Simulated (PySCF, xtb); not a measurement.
Al2(mu-NH2)2(H)4 (Al₂H₈N₂), SMILES [NH2][AlH2].[NH2][AlH2] (of the two monomers; the molecule is their bridged dimer), neutral, multiplicity 1.

Harmonic wavenumbers (cm⁻¹) from GFN2-xTB run with xtb at its own minimum, in rising order: 47, 76, 175, 264, 300, 311, 333, 416, 444, 455, 509, 518, 521, 558, 585, 691, 695, 756, 768, 787, 1437, 1443, 1752, 1758, 1781, 1794, 3242, 3246, 3317, 3322.

Task: What does PBE-D3(BJ)/def2-SVP (PySCF) give at its own minimum? (Estimate from the structure and the level; the computed values follow.)

Result: 92, 328, 351, 385, 422, 439, 448, 512, 515, 579, 609, 622, 703, 717, 735, 739, 788, 815, 819, 828, 1498, 1510, 1850, 1857, 1860, 1861, 3425, 3426, 3499, 3500. Paired by order, the mean absolute difference is 114 cm⁻¹ and the zero-point energies are 46.2 and 51.1 kcal/mol.
